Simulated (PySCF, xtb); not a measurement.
Al2(mu-Me)2(H)4 (C2H10Al2), SMILES [CH3][AlH2].[CH3][AlH2] (of the two monomers; the molecule is their bridged dimer), neutral, multiplicity 1.

Harmonic wavenumbers (cm⁻¹) from GFN2-xTB (xtb) at its own minimum, in rising order: 87, 95, 163, 228, 231, 266, 288, 311, 327, 344, 347, 421, 430, 443, 463, 553, 559, 682, 749, 771, 1304, 1308, 1387, 1392, 1418, 1426, 1745, 1749, 1761, 1780, 2770, 2780, 2800, 2803, 2830, 2837.

Question: What does ωB97X-D3(BJ)/def2-SVP in PySCF give at its own minimum? (The exact figures need the calculation; the answer reports its results.)

Answer: 118, 192, 202, 307, 355, 391, 438, 440, 488, 510, 511, 541, 583, 633, 706, 738, 747, 756, 772, 779, 1289, 1291, 1432, 1438, 1438, 1439, 1952, 1962, 1965, 1971, 3047, 3048, 3112, 3113, 3175, 3176. Paired by order, the mean absolute difference is 146 cm⁻¹ and the zero-point energies are 57.0 and 64.4 kcal/mol.
